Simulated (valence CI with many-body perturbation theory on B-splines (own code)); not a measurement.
# Th LVIII in brief

Method: configuration interaction combined with many-body perturbation theory (CI+MBPT): five valence electrons over a frozen Dirac-Fock core [Ar] 3d10, radial functions for each j: 9 s, 9 p, 8 d, 6 f, 3 g, 1 h, with the one-electron correlation potential Σ1 (screened to all orders), the two-electron term Σ2, the three-electron term Σ3, Breit, model QED; selected single and double excitations, second order for the rest (own B-spline code, finite nucleus).

The last digits are not significant, and no measured levels were compared; by estimate large intervals hold to a few tenths of a per cent, small ones and those within an open d or f shell to about a per cent. Among the levels kept, up to 350 cm⁻¹ of a level comes from second order outside the variational space, and about a tenth of that is noise between levels of different J, which matters for small intervals.

Levels are named by their leading jj configuration (3d3/2^4 stands for four electrons in 3d with j = 3/2), which in mixed levels can hold well under half, so a name can repeat and another be missing.

Rates and lifetimes use the calculated energies. Strong lines usually hold to 10 to 20 %, long lifetimes can be off by a factor of two.

(1) What is the ground level?

(2) Name the longest-lived excited levels whose lifetime is computed, and their main decay.

(3) What are the static dipole polarisabilities of the lowest levels?

(4) Among levels below 54.390 Ry, which E1 lines absorb most strongly from the ground level?

(5) How well does LS coupling describe the low levels?

## Answers

(1) (4s^2 4p1/2^2 4p3/2) J=3/2, composition 48 % 4s²4p³ ²P° + 27 % 4s²4p³ ²D° + 24 % 4s²4p³ ⁴S°, g = 1.341.

(2) (4s^2 4p1/2 4p3/2 4d5/2) J=9/2 at 39.815 Ry lives 116 ns, mostly by E2 to (4s^2 4p1/2^2 4d5/2) J=5/2; (4s^2 4p1/2 4p3/2^2) J=5/2 at 20.070 Ry lives 19.1 ns, mostly by M1 to (4s^2 4p1/2^2 4p3/2) J=3/2; (4s^2 4p1/2 4p3/2^2) J=1/2 at 20.744 Ry lives 9.00 ns, mostly by M1 to (4s^2 4p1/2^2 4p3/2) J=3/2.

(3) (4s^2 4p1/2^2 4p3/2) J=3/2 0.0115 (tensor 0.00064) bohr³, of which the core gives 0.000779.

(4) to (4s^2 4p1/2 4p3/2 4d3/2) J=5/2 at 2.460 nm, f = 0.793; to (4s^2 4p1/2 4p3/2 4d3/2) J=3/2 at 2.447 nm, f = 0.721; to (4s 4p1/2^2 4p3/2^2) J=3/2 at 2.875 nm, f = 0.308.

(5) Among the lowest 20 levels the leading LS term, summed over configurations, holds 54 % on average. For single configurations the figures are 53 % in LS and 97 % in jj coupling. Terms mix most in the J = 5/2 level at 20.488 Ry, where the leading one holds 34 %.

Cost: the run behind this needed 4 min of wall time on one thread of Arm Neoverse V1. The host was shared with other jobs, which can slow a run.
